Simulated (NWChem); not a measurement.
```csv
,SMILES,formula,geometry optimised at
A,CO[SiH2]F,CH5FOSi,PBE0/def2-SVP
B,C[SiH](O)F,CH5FOSi,PBE0/def2-SVP
C,O=C1OC[Si@H]1F,C2H3FO2Si,PBE0/def2-SVP
D,C([Si@@H](N)O)F,CH6FNOSi,B3LYP/6-31G* (spherical d)
```

Problem. Rank by dipole moment, lowest first, as NWChem gives it at B3LYP/def2-TZVP. Flexible species stand in one conformer each, which need not be the lowest.

Solution. D (0.88 D), A (1.60 D), B (2.19 D), C (3.85 D)
